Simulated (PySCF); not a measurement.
A series of related molecules.

All values: PBE0/pcSseg-1 (PySCF) at GFN2-xTB geometries, gas phase, one conformer each.

**Question.** Rank by dipole moment, highest first.
A. `[CH2:1]=[CH:2][O:3][Si@:4]([OH:5])([SiH3:6])[NH:7][SiH3:8]` with C1–C2–O3–Si4 3°, C2–O3–Si4–O5 -65°, O3–Si4–O5–H -50°, O3–Si4–N7–Si8 53°
B. `[CH2:1]=[CH:2][O:3][Si@:4]([OH:5])([SiH3:6])[O:7][CH:8]=[O:9]` with C1–C2–O3–Si4 180°, C2–O3–Si4–O5 70°, O3–Si4–O5–H 54°, O3–Si4–O7–C8 126°, Si4–O7–C8–O9 -1°
C. `[CH2:1]=[CH:2][O:3][Si@:4]([OH:5])([SiH3:6])[CH2:7][C:8]#[N:9]` with C1–C2–O3–Si4 -7°, C2–O3–Si4–O5 61°, O3–Si4–O5–H 63°, O3–Si4–C7–C8 -87°
D. `[CH2:1]=[CH:2][O:3][Si@@:4]([OH:5])([SiH3:6])[CH2:7][O:8][CH3:9]` with C1–C2–O3–Si4 7°, C2–O3–Si4–O5 -65°, O3–Si4–O5–H -152°, O3–Si4–C7–O8 169°, Si4–C7–O8–C9 178°
E. `[CH2:1]=[CH:2][O:3][Si@:4]([OH:5])([SiH3:6])[CH2:7][CH3:8]` with C1–C2–O3–Si4 -4°, C2–O3–Si4–O5 174°, O3–Si4–O5–H 41°, O3–Si4–C7–C8 -43°
F. `[CH2:1]=[CH:2][O:3][Si@@:4]([OH:5])([SiH3:6])[CH:7]=[O:8]` with C1–C2–O3–Si4 5°, C2–O3–Si4–O5 -68°, O3–Si4–O5–H -154°, O3–Si4–C7–O8 165°

**Answer.** C (3.11 D), B (2.38 D), D (2.07 D), E (1.69 D), F (1.42 D), A (1.11 D).

**Question.** Rank by the highest Hirshfeld charge on any atom, lowest value first.
A. `C=CO[Si@](O)([SiH3])CC#N`
B. `C=CO[Si@](O)([SiH3])OC=O`
C. `C=CO[Si@](O)([SiH3])SC`
D. `C=CO[Si@H](O)[SiH3]`
E. `C=CO[Si@@](O)([SiH3])COC`

**Answer.** C (+0.370 e), D (+0.393 e), E (+0.409 e), A (+0.427 e), B (+0.453 e).

**Question.** Rank by LUMO energy, highest first.
A. `O[Si@@]([SiH3])(OC=O)OC=C`
B. `C=CO[Si@@](O)([SiH3])C(F)F`
C. `C=CO[Si@@](O)([SiH3])C=O`
D. `C=CO[Si@](O)([SiH3])CC`

**Answer.** D (0.01 eV), A (-0.19 eV), B (-0.40 eV), C (-1.77 eV).

All values together:

```
                     SMILES                           change      formula  μ (D)  HOMO (eV)  LUMO (eV)  lowest IAO charge (e)  highest IAO charge (e)  lowest Hirshfeld charge (e)  highest Hirshfeld charge (e)
        C=CO[Si@H](O)[SiH3]                           parent    C2H8O2Si2   1.18      -7.06      -0.27             -0.793 (O)             +1.086 (Si)                   -0.312 (O)                   +0.393 (Si)
C=CO[Si@](O)([SiH3])N[SiH3]       H on Si replaced by NHSiH3  C2H11NO2Si3   1.11      -7.05      -0.20             -0.957 (N)             +1.277 (Si)                   -0.330 (N)                   +0.429 (Si)
     C=CO[Si@](O)([SiH3])CC         H on Si replaced by C2H5   C4H12O2Si2   1.69      -6.98       0.01             -0.789 (O)             +1.193 (Si)                   -0.311 (O)                   +0.414 (Si)
   C=CO[Si@@](O)([SiH3])C=O          H on Si replaced by CHO    C3H8O3Si2   1.42      -6.94      -1.77             -0.788 (O)             +1.166 (Si)                   -0.304 (O)                   +0.407 (Si)
   C=CO[Si@](O)([SiH3])CC#N        H on Si replaced by CH2CN   C4H9NO2Si2   3.11      -7.34      -0.38             -0.782 (O)             +1.208 (Si)                   -0.297 (O)                   +0.427 (Si)
 C=CO[Si@@](O)([SiH3])C(F)F         H on Si replaced by CHF2  C3H8F2O2Si2   1.72      -7.18      -0.40             -0.791 (O)             +1.202 (Si)                   -0.307 (O)                   +0.400 (Si)
   C=CO[Si@](O)([SiH3])OC=O         H on Si replaced by OCHO    C3H8O4Si2   2.38      -7.18      -0.19             -0.780 (O)             +1.326 (Si)                   -0.308 (O)                   +0.453 (Si)
     C=CO[Si@](O)([SiH3])SC         H on Si replaced by SCH3  C3H10O2SSi2   1.38      -6.86      -0.23             -0.790 (O)             +1.094 (Si)                   -0.301 (O)                   +0.370 (Si)
   C=CO[Si@@](O)([SiH3])COC      H on Si replaced by CH2OCH3   C4H12O3Si2   2.07      -6.97      -0.02             -0.794 (O)             +1.226 (Si)                   -0.308 (O)                   +0.409 (Si)
  C=CC[Si@@](O)([SiH3])OC=C        H on Si replaced by allyl   C5H12O2Si2   1.57      -6.75      -0.26             -0.795 (O)             +1.229 (Si)                   -0.308 (O)                   +0.417 (Si)
   C=CO[Si@@](O)([SiH3])CCl        H on Si replaced by CH2Cl  C3H9ClO2Si2   2.25      -7.23      -0.09             -0.780 (O)             +1.188 (Si)                   -0.302 (O)                   +0.400 (Si)
 C=CO[Si@](O)([SiH3])C(=C)C  H on Si replaced by isopropenyl   C5H12O2Si2   1.21      -6.90      -0.49             -0.790 (O)             +1.175 (Si)                   -0.309 (O)                   +0.403 (Si)
```

Conformers: `[CH2:1]=[CH:2][O:3][Si@H:4]([OH:5])[SiH3:6]` with C1–C2–O3–Si4 4°, C2–O3–Si4–O5 177°, O3–Si4–O5–H 40°; `[CH2:1]=[CH:2][O:3][Si@:4]([OH:5])([SiH3:6])[NH:7][SiH3:8]` with C1–C2–O3–Si4 3°, C2–O3–Si4–O5 -65°, O3–Si4–O5–H -50°, O3–Si4–N7–Si8 53°; `[CH2:1]=[CH:2][O:3][Si@:4]([OH:5])([SiH3:6])[CH2:7][CH3:8]` with C1–C2–O3–Si4 -4°, C2–O3–Si4–O5 174°, O3–Si4–O5–H 41°, O3–Si4–C7–C8 -43°; `[CH2:1]=[CH:2][O:3][Si@@:4]([OH:5])([SiH3:6])[CH:7]=[O:8]` with C1–C2–O3–Si4 5°, C2–O3–Si4–O5 -68°, O3–Si4–O5–H -154°, O3–Si4–C7–O8 165°; `[CH2:1]=[CH:2][O:3][Si@:4]([OH:5])([SiH3:6])[CH2:7][C:8]#[N:9]` with C1–C2–O3–Si4 -7°, C2–O3–Si4–O5 61°, O3–Si4–O5–H 63°, O3–Si4–C7–C8 -87°; `[CH2:1]=[CH:2][O:3][Si@@:4]([OH:5])([SiH3:6])[CH:7]([F:8])[F:9]` with C1–C2–O3–Si4 -170°, C2–O3–Si4–O5 -62°, O3–Si4–O5–H -158°, O3–Si4–C7–F8 -95°; `[CH2:1]=[CH:2][O:3][Si@:4]([OH:5])([SiH3:6])[O:7][CH:8]=[O:9]` with C1–C2–O3–Si4 180°, C2–O3–Si4–O5 70°, O3–Si4–O5–H 54°, O3–Si4–O7–C8 126°, Si4–O7–C8–O9 -1°; `[CH2:1]=[CH:2][O:3][Si@:4]([OH:5])([SiH3:6])[S:7][CH3:8]` with C1–C2–O3–Si4 -7°, C2–O3–Si4–O5 71°, O3–Si4–O5–H 49°, O3–Si4–S7–C8 -173°; `[CH2:1]=[CH:2][O:3][Si@@:4]([OH:5])([SiH3:6])[CH2:7][O:8][CH3:9]` with C1–C2–O3–Si4 7°, C2–O3–Si4–O5 -65°, O3–Si4–O5–H -152°, O3–Si4–C7–O8 169°, Si4–C7–O8–C9 178°; `[CH2:1]=[CH:2][CH2:3][Si@@:4]([OH:5])([SiH3:6])[O:7][CH:8]=[CH2:9]` with C1–C2–C3–Si4 106°, C2–C3–Si4–O5 -68°, C3–Si4–O5–H 50°, C3–Si4–O7–C8 156°, Si4–O7–C8–C9 167°; `[CH2:1]=[CH:2][O:3][Si@@:4]([OH:5])([SiH3:6])[CH2:7][Cl:8]` with C1–C2–O3–Si4 5°, C2–O3–Si4–O5 -67°, O3–Si4–O5–H -63°, O3–Si4–C7–Cl8 174°; `[CH2:1]=[CH:2][O:3][Si@:4]([OH:5])([SiH3:6])[C:7](=[CH2:8])[CH3:9]` with C1–C2–O3–Si4 177°, C2–O3–Si4–O5 66°, O3–Si4–O5–H 55°, O3–Si4–C7–C8 -2°.

**Question.** Give the shifts from the parent, `C=CO[Si@H](O)[SiH3]`.

**Answer.** 
| SMILES | change in μ (D) | change in HOMO (eV) | change in LUMO (eV) |
| --- | --- | --- | --- |
| C=CO[Si@](O)([SiH3])N[SiH3] | -0.07 | +0.01 | +0.07 |
| C=CO[Si@](O)([SiH3])CC | +0.51 | +0.08 | +0.28 |
| C=CO[Si@@](O)([SiH3])C=O | +0.24 | +0.12 | -1.50 |
| C=CO[Si@](O)([SiH3])CC#N | +1.93 | -0.28 | -0.11 |
| C=CO[Si@@](O)([SiH3])C(F)F | +0.54 | -0.12 | -0.13 |
| C=CO[Si@](O)([SiH3])OC=O | +1.20 | -0.12 | +0.08 |
| C=CO[Si@](O)([SiH3])SC | +0.20 | +0.20 | +0.04 |
| C=CO[Si@@](O)([SiH3])COC | +0.89 | +0.09 | +0.25 |
| C=CC[Si@@](O)([SiH3])OC=C | +0.39 | +0.31 | +0.01 |
| C=CO[Si@@](O)([SiH3])CCl | +1.07 | -0.17 | +0.18 |
| C=CO[Si@](O)([SiH3])C(=C)C | +0.03 | +0.16 | -0.22 |

Time and hardware: 12 timed runs behind this (PBE0/pcSseg-1 NMR shielding; inputs of 14 to 21 atoms) took 16 to 92 s of wall time each (median 71 s), on one thread of Arm Neoverse N1 or Arm Neoverse V1. The hosts were shared with other jobs, which can slow a run.
